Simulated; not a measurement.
Values are calculated unless marked as measured or tabulated.
Fe4+, configuration [Ar] 3d(3/2: 3, 5/2: 0) 4s1 (not the ground configuration). Level of theory: Dirac Kohn-Sham, PBE, spin-unpolarised, spherical densities, finite nucleus; Fermi nuclear charge, rms radius 3.7377 fm (a radial shooting solver on a logarithmic mesh with Libxc functionals).

Spin-orbit splittings of the eigenvalues, e(l+1/2) - e(l-1/2), with zeta = 2 splitting/(2l+1) and mean radii in bohr:

| shell | occ. | splitting (eV) | zeta (eV) | <r> j=l-1/2 | <r> j=l+1/2 |
|---|---|---|---|---|---|
| 2p | 6 | 12.47 | 8.311 | 0.2334 | 0.2365 |
| 3p | 6 | 1.699 | 1.133 | 0.8104 | 0.8181 |
| 3d | 3 | 0.2170 | 0.08680 | 0.8781 | 0.8806 |

Time and hardware: the calculation behind this took 0.06 s of wall time on one thread (processor not recorded).
